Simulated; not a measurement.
Correlation energies from several functionals, in hartree. Species: Mc [Rn] 5f14 6d10 7s2 7p3; Be [He] 2s2; Te4+ [Kr] 4d10 5s2; C5+ 1s1; Re2+ [Xe] 4f14 5d5. Method: non-relativistic Kohn-Sham, exchange-only LDA, spin-polarised, spherical densities, point nucleus; computed with a radial shooting solver on a logarithmic mesh with Libxc functionals. Every spin shell is full or empty, so the densities are truly spherical. Functionals are evaluated on that one density, not self-consistently.

| functional | Mc | Be | Te4+ | C5+ | Re2+ |
|---|---|---|---|---|---|
| PW92 | -12.514 | -0.22266 | -4.7769 | -0.042854 | -7.5848 |
| PZ | -12.531 | -0.22237 | -4.7761 | -0.043106 | -7.5843 |
| Chachiyo | -12.392 | -0.21750 | -4.7172 | -0.042417 | -7.4970 |
| LYP | -6.3888 | -0.094532 | -2.5128 | 0 | -3.9361 |
| P86 | -8.5116 | -0.092437 | -2.9982 | 0.0029036 | -4.9749 |
| AM05 | -11.881 | -0.19484 | -4.4542 | -0.037400 | -7.1433 |
| revTPSS | -7.6583 | -0.091601 | -2.6745 | 0 | -4.4614 |
| SCAN | -7.6689 | -0.082807 | -2.6398 | 0 | -4.4741 |
| B95 | -9.5371 | -0.091494 | -3.2639 | 0 | -5.4914 |

Run times: 5 timed runs behind this took 0.05 to 0.39 s of wall time each (median 0.21 s), on one thread (processor not recorded).
